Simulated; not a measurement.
Reactions of `[Cl][GaH][Br]`.

Calculated with an electronic-structure code (gas phase, PBE0-D4/def2-TZVP geometries, no zero-point term in ΔE). CBS: MP2 limit from def2 TZ/QZ plus the TZ coupled-cluster correction, frozen cores. This one scheme is used for every species. Functionals use def2-TZVPP. B3LYP here is the variant with VWN-RPA as its local correlation; programs differ in this. Open shells (•) are unrestricted, without spin–orbit coupling. For Br, Ga outer-core shells are correlated without core-valence functions, which leaves a few kJ/mol of doubt a bond. Scalar relativity is left out up to krypton. One conformer a species, not always the lowest.

```csv
reaction,HF/CBS(def2) (kJ/mol),B3LYP-D4 (kJ/mol),MP2/CBS(def2) (kJ/mol),B2PLYP (kJ/mol),CCSD(T)/CBS(def2) (kJ/mol)
`[Cl][GaH][Br]` + HBr → `[Br][GaH][Br]` + HCl,-10,-10,-13,-10,-12
`[Cl][GaH][Br]` + `[SiH3]`• → `[Cl][Ga][Br]`• + SiH₄,-60,-74,-55,-69,-56
`[Cl][GaH][Br]` + `NCN` → `NC[NH][GaH][Cl]` + HBr,96,76,72,77,72
`[Cl][GaH][Br]` + `N=C=O` → `O=C=[N][GaH][Cl]` + HBr,43,47,44,46,44
```

Largest T1 diagnostic: 0.018, for `N=C=O`.

Wall times of runs on species here: PBE0-D4/def2-TZVP vibrational analysis (10 runs), 1.5 s to 1.8 min each. They ran on 2 threads of AMD EPYC 7R13 or Arm Neoverse V1 (where recorded). Some shared hosts; development build.
